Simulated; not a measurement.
The gradient vanishes at this geometry of diphosphane (point group C2).

```xyz
6

P     -1.0734    -0.3835     0.4418
P      1.0634     0.2648     0.5417
H     -1.5859     0.9500     0.5105
H     -1.2356    -0.4532    -0.9780
H      1.5777    -1.0480     0.3013
H      1.2537     0.6700    -0.8171
```
Charge 0, spin multiplicity 1.

### Question
Is this stationary point a minimum or a saddle point for PBE/def2-TZVP, restricted? Give the evidence from the Hessian.

### Answer
Minimum. Vibrational wavenumbers (cm⁻¹): 196, 416, 602, 620, 775, 853, 1067, 1076, 2316, 2324, 2336, 2341.
